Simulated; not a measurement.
A set of 12 reactions (ligand exchange), with CCSD(T)/CBS values in kJ/mol:

```json
{"reaction": "`[SH][Al]([Cl])[Cl]` + `O[SiH3]` → `[SiH3][O][Al]([Cl])[Cl]` + H₂S", "ΔE": "-44.9"}
{"reaction": "`[F][GaH][SiH3]` + HI → `[F][GaH][I]` + SiH₄", "ΔE": "-115.0"}
{"reaction": "`BCSBO` + `[SiH3]S` → `OBS[SiH3]` + `BCS`", "ΔE": "36.5"}
{"reaction": "`B[SiH2][SbH][CH3]` + `[NH2][GaH2]` → `B[NH][GaH2]` + `[CH3][SbH][SiH3]`", "ΔE": "-106.9"}
{"reaction": "`N[SiH2]S` + `O[SiH2][SiH3]` → `[SiH3][SiH2]O[SiH2]S` + NH₃", "ΔE": "-68.7"}
{"reaction": "`FB[O][GeH3]` + `[AsH3]` → `FB[AsH2]` + `[OH][GeH3]`", "ΔE": "145.0"}
{"reaction": "`C[O][In]([CH3])[F]` + `O[SiH3]` → `[CH3][In]([F])[O][SiH3]` + CH₃OH", "ΔE": "-20.2"}
{"reaction": "`O[SiH2][GaH][SiH3]` + `CN[SiH2]Cl` → `CN([SiH2]O)[SiH2]Cl` + `[SiH3][GaH2]`", "ΔE": "-57.5"}
{"reaction": "`CO[SiH](C)N` + `N#CN` → `C[SiH](N)NC#N` + CH₃OH", "ΔE": "30.6"}
{"reaction": "`C[C](F)(Cl)[GeH3]` + `N=C=O` → `O=C=[N][GeH3]` + `CC(F)Cl`", "ΔE": "-70.1"}
{"reaction": "`[AlH2][SiH2][GeH3]` + `CB(N)F` → `CB(F)[NH][AlH2]` + `[SiH3][GeH3]`", "ΔE": "-83.8"}
{"reaction": "`O[SiH](Cl)[O][GeH3]` + `O[Si](O)(F)F` → `O[SiH](Cl)O[Si](O)(F)F` + `[OH][GeH3]`", "ΔE": "1.7"}
```

Gas-phase electronic energies from the program, PBE0-D4/def2-TZVP geometries. CCSD(T)/CBS is the MP2 limit (def2-TZVPP, def2-QZVPP) plus CCSD(T) − MP2 in def2-TZVPP, frozen cores. This one scheme is used for every species. Functionals use def2-TZVPP. B3LYP here is the variant with VWN-RPA as its local correlation; programs differ in this. def2 core potentials past Kr. For As, Ga, Ge, I, In, Sb outer-core shells are correlated without core-valence functions, which leaves a few kJ/mol of doubt a bond. Scalar relativity is left out up to krypton. One conformer a species, not always the lowest. Close contacts that the SMILES don't draw, and that count in the energies: S···B 2.14 Å in `BCSBO`; H···B 1.38 Å in `B[SiH2][SbH][CH3]`; Al···F 2.01 Å in `CB(F)[NH][AlH2]`.

**Question.** Give the mean, mean absolute and largest difference (level minus CCSD(T)/CBS, kJ/mol) for: r2SCAN-D4, PBE0-D4, B3LYP-D4, ωB97M-V, PBE, r2SCAN, PBE0, HF/def2-TZVPP, MP2/def2-TZVPP, SCS-MP2/def2-TZVPP, CCSD(T)/def2-TZVPP, MP2/def2-QZVPP, SCS-MP2/def2-QZVPP, MP2/CBS(def2). (Estimate.)

**Answer.** The program gave:
| level | mean | mean absolute | largest |
| --- | --- | --- | --- |
| r2SCAN-D4 | 3.7 | 3.9 | 14.3 |
| PBE0-D4 | 5.4 | 6.6 | 18.7 |
| B3LYP-D4 | -0.4 | 4.7 | -12.7 |
| ωB97M-V | -0.3 | 3.0 | -8.2 |
| PBE | 10.7 | 12.1 | 25.5 |
| r2SCAN | 4.0 | 4.1 | 13.5 |
| PBE0 | 6.2 | 7.6 | 19.3 |
| HF/def2-TZVPP | -14.7 | 20.0 | -86.3 |
| MP2/def2-TZVPP | -2.0 | 3.9 | -10.5 |
| SCS-MP2/def2-TZVPP | -4.8 | 6.0 | -20.0 |
| CCSD(T)/def2-TZVPP | -0.9 | 2.6 | -8.9 |
| MP2/def2-QZVPP | -1.8 | 3.8 | -11.3 |
| SCS-MP2/def2-QZVPP | -4.6 | 5.4 | -15.5 |
| MP2/CBS(def2) | -1.1 | 4.1 | -11.8 |

The largest T1 diagnostic in the set is 0.018, for `N=C=O` (customary mark 0.02).

CCSD(T)/CBS is a level of theory with its own doubt, and the functionals carry their triple-zeta basis error, so these figures describe this set and don't rank the functionals.

Wall times of runs on species here (2 to 14 atoms): PBE0-D4/def2-TZVPP single point (45 runs), 0.25 to 11 s each on 2 to 4 threads, plus one NVIDIA H100 GPU for 2 of the runs; r2SCAN-D4/def2-TZVPP single point (45 runs), 0.45 to 13 s each on 2 to 4 threads, plus one NVIDIA H100 GPU for 2 of the runs; wB97M-V/def2-TZVPP single point (45 runs), 0.7 to 30 s each on 2 to 4 threads, plus one NVIDIA H100 GPU for 2 of the runs; MP2/def2-QZVPP single point (34 runs), 3.8 to 43 s each on 2 to 4 threads, plus one NVIDIA H100 GPU for 5 of the runs; PBE0-D4/def2-TZVP relaxation (45 runs), 0.6 s to 3.7 min each on 2 to 4 threads, plus one NVIDIA H100 GPU for 6 of the runs; PBE0-D4/def2-TZVP vibrational analysis (37 runs), 2.9 s to 3.1 min each on 2 to 4 threads, plus one NVIDIA H100 GPU for 3 of the runs. They ran on various AMD EPYC, Arm Neoverse and Intel Xeon processors (where recorded). Some hosts and some GPUs were shared with other jobs. The program was a development build.
